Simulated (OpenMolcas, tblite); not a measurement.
## CH6FNSi (SMILES CN[SiH2]F): methods side by side

CH6FNSi: 10 atoms, total charge 0, spin state singlet. SMILES: `CN[SiH2]F`. Geometry: relaxed at PBE0-D4/def2-TZVP. This is one conformer, not always the lowest.

```xyz
10

C    -0.8498    0.8572   -0.7091
N    -0.5092   -0.0784    0.3430
Si    1.0258   -0.7404    0.6109
F     1.4449   -1.9043   -0.4134
H    -1.3105    0.3736   -1.5777
H    -1.5320    1.6303   -0.3442
H     0.0558    1.3606   -1.0553
H    -1.3073   -0.5184    0.7725
H     1.0285   -1.3562    1.9568
H     2.0367    0.3247    0.4196
```

Each level gives the vertical ionisation energy (to the doublet cation) (eV). The values are calculated.

```csv
level,kind,program,value (eV),less CCSD(T)/cc-pVDZ
IPEA1-xTB,semi-empirical,tblite,14.23,+4.81
HF/cc-pVDZ,Hartree–Fock,OpenMolcas,8.45,-0.97
SVWN5/cc-pVDZ,LDA,OpenMolcas,9.51,+0.09
revPBE/cc-pVDZ,GGA,OpenMolcas,9.28,-0.14
M06-L/cc-pVDZ,meta-GGA,OpenMolcas,9.42,0.00
M06-2X/cc-pVDZ,hybrid meta-GGA,OpenMolcas,9.68,+0.26
"CCSD(T)/cc-pVDZ, open shells restricted",coupled cluster or CI,OpenMolcas,9.42,0.00
```

Differences are taken from CCSD(T)/cc-pVDZ, open shells restricted for orientation; it has basis-set and higher-order errors of its own. The values span 8.45 to 14.23 eV. The xTB values lack the empirical shift that such differences need.

Wall times with 10 atoms in the input: OpenMolcas (12 runs), 12 s to 3 min each. They ran on one thread of various AMD EPYC and Intel Xeon processors. Each time covers all that its run computed. The hosts were shared, so the times are rough.
